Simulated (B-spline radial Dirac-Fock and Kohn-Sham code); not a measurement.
**Binding energies of At⁷¹⁺**

System: astatine as At⁷¹⁺, 1s2 2s2 2p6 3s2 3p2; nuclear rms radius 5.5391 fm (A = 210).

The computed values come from a radial atomic solver: ΔSCF Dirac-Fock with Breit, self-energy and vacuum polarisation, finite nucleus, configuration average. Correlation energy is missing from these numbers. Energies are counted from the vacuum level.

All terms are in eV, carry their sign (relaxation lowers the binding energy) and add up to the binding energy; ⟨r⟩ is the mean radius of the orbital in the initial state.

| subshell | −ε (Koopmans) | relaxation | Gaunt | retardation | QED | binding energy | ⟨r⟩ (bohr) |
| --- | --- | --- | --- | --- | --- | --- | --- |
| 1s | 102825.7 | -31.97 | -393.49 | 34.92 | -194.25 | 102240.9 | 0.015 |
| 2s | 23750.2 | -5.61 | -45.39 | 3.10 | -31.55 | 23670.7 | 0.063 |
| 2p1/2 | 23112.3 | -8.46 | -76.19 | 6.64 | -1.75 | 23032.5 | 0.051 |
| 2p3/2 | 20441.9 | -6.06 | -48.54 | 10.83 | -4.09 | 20394.0 | 0.060 |
| 3s | 9567.6 | -0.55 | -11.83 | 1.27 | -8.68 | 9547.8 | 0.153 |
| 3p | 8881.1 | -0.57 | -14.74 | 3.04 | -1.23 | 8867.6 | 0.157 |

For the deepest level, K (1s), the Breit terms make up -0.351 % of the binding energy, QED -0.190 % and orbital relaxation -0.031 %.

Spin-orbit splittings: 2p 2638.5 eV.

Going to the tabulated ground configuration of the next ion removes an electron from M2,3 (3p), computed at 8867.6 eV. NIST lists 9330 ± 60 eV as the ionisation energy of this species (theoretical), +462.43 eV from the computed value. Where a p, d or f shell is open in either ion the computed value averages over both j values and all terms, while the table refers to the lowest levels; that difference holds spin-orbit splitting (largest in heavy or highly charged ions), term energies where several electrons share open shells, and correlation, and it can reach 10 % or more.
